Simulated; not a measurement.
`[F][AlH][CH2][SiH3]` + HCl → `[SiH3][CH2][AlH][Cl]` + H–F at 298.15 K and 1 bar (ligand exchange at the Al–F bond).

Isolated molecules relaxed with PBE0-D4/def2-TZVP; ΔE leaves out vibrations. CCSD(T)/CBS is the MP2 limit (def2-TZVPP, def2-QZVPP) plus CCSD(T) − MP2 in def2-TZVPP, frozen cores. This one scheme is used for every species. One conformer a species, not always the lowest.

```
               species  CCSD(T)/CBS energy (Eh)  H − E (kJ/mol)  S (J/(mol·K))
 `[F][AlH][CH2][SiH3]`               -672.62924           179.9          353.4
                   HCl               -460.38127            26.6          186.8
`[SiH3][CH2][AlH][Cl]`              -1032.60790           178.2          364.6
                   H–F               -100.39570            33.5          173.6
```

H − E and S are ideal-gas, rigid-rotor, harmonic terms from PBE0-D4/def2-TZVP, for one conformer and one mirror image of each species. 1 Eh = 2625.50 kJ/mol, R = 8.31446 J/(mol·K).

By hand: ΔE, ΔH, ΔS and ΔG.

ΔE = (-1032.60790) + (-100.39570) − (-672.62924) − (-460.38127) = 0.00691 Eh = 18.1 kJ/mol. Δ(H − E) = 178.2 + 33.5 − 179.9 − 26.6 = 5.2, so ΔH = 23.3 kJ/mol. ΔS = 364.6 + 173.6 − 353.4 − 186.8 = -2.0 J/(mol·K). ΔG = 23.3 − 298.15 × (-2.0)/1000 = 23.9 kJ/mol.

By hand: the equilibrium constant, and the temperature at which ΔG would vanish if ΔH and ΔS stayed fixed.

log₁₀ K = −ΔG/(RT ln 10) = -4.2. ΔH and −TΔS have one sign here, so there is no such temperature.

The number of gas molecules stays the same, so ΔS is small and ΔH decides. A doubt of 5 kJ/mol in ΔE shifts log₁₀ K by 0.9 here. Other conformers and mirror images would add mixing entropy, several J/(mol·K) or more a flexible species. Modes under 60 cm⁻¹, often nearly free rotors, make the harmonic entropy too high. These are equilibria of isolated gas molecules and say nothing of rates. Largest T1 diagnostic: 0.012 (customary marks: 0.02 for closed shells, 0.045 for open ones).

ΔS is within the doubt of such terms, so its sign, and with it that verdict, could turn.

Wall times of runs on species here (2 to 10 atoms): CCSD(T)/def2-QZVPP single point (2 runs), 0.75 to 0.95 s each; PBE0-D4/def2-TZVPP single point (4 runs), 0.15 to 8.5 s each; PBE0-D4/def2-TZVP relaxation (4 runs), 0.65 s to 1.9 min each; MP2/def2-QZVPP single point (2 runs), 25 to 47 s each; CCSD(T)/def2-TZVPP single point (4 runs), 0.25 s to 6.2 min each; PBE0-D4/def2-TZVP vibrational analysis (4 runs), 1.2 s to 5.2 min each. They ran on 2 threads of Arm Neoverse V1 or Intel Xeon Platinum 8259CL (where recorded). Some hosts were shared, so the times are rough. The program was a development build.
